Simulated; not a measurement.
The numbers below are computed, except where a source is named.
Lr23+, 80 electrons, occupied as [Xe] 4f14 5d10 5f1 6s1. Code: a radial shooting solver on a logarithmic mesh with Libxc functionals. Model: Dirac Kohn-Sham, exchange-only PBE, spin-unpolarised, spherical densities, finite nucleus; open shells fill j = l - 1/2 first; Fermi nuclear charge, rms radius 5.95 fm (estimated from 0.836 A^(1/3) + 0.57 fm).

X-ray form factor f0, the Fourier transform of the density (f0(0) = 80):

| sin(theta)/lambda (1/angstrom) | f0 (electrons) |
|---|---|
| 0.05 | 79.768 |
| 0.1 | 79.079 |
| 0.15 | 77.958 |
| 0.2 | 76.445 |
| 0.25 | 74.589 |
| 0.3 | 72.449 |
| 0.4 | 67.574 |
| 0.5 | 62.318 |
| 0.6 | 57.105 |
| 0.8 | 47.852 |
| 1 | 40.694 |
| 1.25 | 34.120 |
| 1.5 | 29.085 |
| 2 | 21.457 |

Timing: the calculation behind this took 0.16 s (wall time) on one thread (processor not recorded).
